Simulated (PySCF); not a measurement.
**Electric field gradients of TcMe(py)O3 ([CH3][Tc](=[O])(=[O])(=[O])<-[n]1ccccc1, C6H8NO3Tc)**

Bonds: Tc1-C2, Tc1-N6, Tc1-O17, Tc1-O18, Tc1-O19, N6-C7, N6-C11, C7-C8, C8-C9, C9-C10, C10-C11. C2 carries H3, H4, H5; C7 carries H12; C8 carries H13; C9 carries H14; C10 carries H15; C11 carries H16.

Level of theory for the field gradients with picture change: PBE0/pcSseg-1 (x2c-TZVPall-2c with s functions decontracted on Tc), two-component X2C with spin–orbit coupling (screened-nuclear two-electron part), gas phase, finite nuclei, structure from PBE0-D3(BJ)/def2-SVP (PySCF 2.14.0).

Quadrupole moments (barn): 99Tc -0.129, 17O -0.02558, 14N 0.02044. Density functionals give field gradients at transition metals only roughly, most of all for d10 centres.

**Question.** Give Vzz, the asymmetry η and eQq/h.

**Answer.** 
| nucleus | atoms | Vzz (au) | η | eQq/h (MHz) |
| --- | --- | --- | --- | --- |
| 99Tc | Tc1 | 1.511 | 0.21 | -45.8 |
| 17O | O17/O18/O19 | 0.929 | 0.81 | -5.58 |
| 14N | N6 | -0.869 | 0.28 | -4.18 |

**Question.** What do the heavy atoms' gradients become without picture change?

**Answer.** 
```tsv
atoms	with picture change	without
Tc1	1.511	1.610
```

Vzz in au. Without picture change the untransformed operator acts on decoupled orbitals, whose amplitude near the nucleus is too large.

Run time: the PySCF run behind this (19 atoms in its input) needed 14 min of wall time on one thread of Arm Neoverse V1, with a peak memory of 2.3 GiB. The host was shared, so the time is rough.
